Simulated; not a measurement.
La2+, configuration [Xe] 5d1.

Calculated with a radial shooting solver on a logarithmic mesh with Libxc functionals: Dirac Kohn-Sham, PBE, spin-unpolarised, spherical densities, point nucleus; open shells fill j = l - 1/2 first.

Energy parts (hartree):
part                       energy
total                  -8496.8932
kinetic                 9093.7968
electron-nucleus      -20647.3572
Hartree                 3260.2624
exchange-correlation    -203.5952

Orbitals (lengths in bohr, moments of r in powers of bohr; <r^-3> diverges for s and p1/2; r(90%) holds 90 % of the orbital's charge):
| orbital | occ. | eigenvalue (hartree) | <r^-3> | r(90%) |
|---|---|---|---|---|
| 1s1/2 | 2 | -1423.394 | - | 0.0452 |
| 2s1/2 | 2 | -226.8889 | - | 0.166 |
| 2p1/2 | 2 | -213.9954 | - | 0.148 |
| 2p3/2 | 4 | -198.8130 | 6682 | 0.156 |
| 3s1/2 | 2 | -48.89637 | - | 0.419 |
| 3p1/2 | 2 | -43.46319 | - | 0.413 |
| 3p3/2 | 4 | -40.50409 | 1336 | 0.430 |
| 3d3/2 | 4 | -30.99264 | 218.0 | 0.404 |
| 3d5/2 | 6 | -30.35963 | 199.0 | 0.409 |
| 4s1/2 | 2 | -10.24613 | - | 0.940 |
| 4p1/2 | 2 | -8.24714 | - | 0.981 |
| 4p3/2 | 4 | -7.61762 | 285.2 | 1.02 |
| 4d3/2 | 4 | -4.34160 | 38.40 | 1.15 |
| 4d5/2 | 6 | -4.23228 | 34.74 | 1.16 |
| 5s1/2 | 2 | -1.88965 | - | 2.23 |
| 5p1/2 | 2 | -1.34581 | - | 2.52 |
| 5p3/2 | 4 | -1.25258 | 41.99 | 2.63 |
| 5d3/2 | 1 | -0.54405 | 3.182 | 3.89 |
| 5d5/2 | 0 | -0.53513 | 2.862 | 3.95 |

The highest occupied level is 5d3/2 at -14.804 eV. For comparison, the ionisation energy in NIST's Atomic Spectra Database is 19.177 eV (measured). In exact Kohn-Sham theory the highest level is minus the ionisation energy, but local and semilocal functionals leave it too shallow, through self-interaction and a potential that decays too fast; potentials with the right tail come closer. Summed over all electrons, <r^2> = 47.43 bohr^2, which gives a Langevin (diamagnetic) susceptibility term of -37.6 x 10^-6 cm^3/mol.

Beside tabulated values, note that spin-unpolarised runs miss the spin-polarisation part of the exchange energy of open shells.

Time and hardware: the run behind this took 0.16 s of wall time on one thread (processor not recorded).
